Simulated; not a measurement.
Results of a calculation; reference values are marked as such.
Task: All-electron atom: the nobelium ion No24+ in [Xe] 4f14 5d10 (the NIST ground configuration). Code: a radial shooting solver on a logarithmic mesh with Libxc functionals. Model: scalar-relativistic Kohn-Sham, SCAN, spin-polarised, spherical densities, finite nucleus; meta-GGA in the generalised Kohn-Sham scheme; Fermi nuclear charge, rms radius 5.9 fm (estimated from 0.836 A^(1/3) + 0.57 fm). Some entries of the table are withheld. Estimate them.

orbital  occ.  eigenvalue (hartree)  <1/r> (bohr^-1)  <r> (bohr)
1s          2             -5537.824            149.8     0.01161
2s          2             -1098.302            35.42     0.04868
2p          6             -878.6119            27.63     0.04691
3s          2             -303.1581            12.90      0.1260
3p          6             -243.3757            10.76      0.1328
3d         10             -199.5133            9.831      0.1216
4s          2                   (1)              (2)      0.2695
4p          6             -78.19080            4.839      0.2946
4d         10             -61.35574            4.363      0.3039
4f         14             -44.69277            4.028         (3)
5s          2             -38.47766            2.686      0.5343
5p          6             -31.87215            2.322      0.5949
5d         10             -25.57468            2.052      0.6528

Result: 
(1) 4s eigenvalue (hartree): -97.75076
(2) 4s <1/r> (bohr^-1): 5.665
(3) 4f <r> (bohr): 0.2916

Timing: the calculation behind this took 0.27 s of wall time on one thread (processor not recorded).
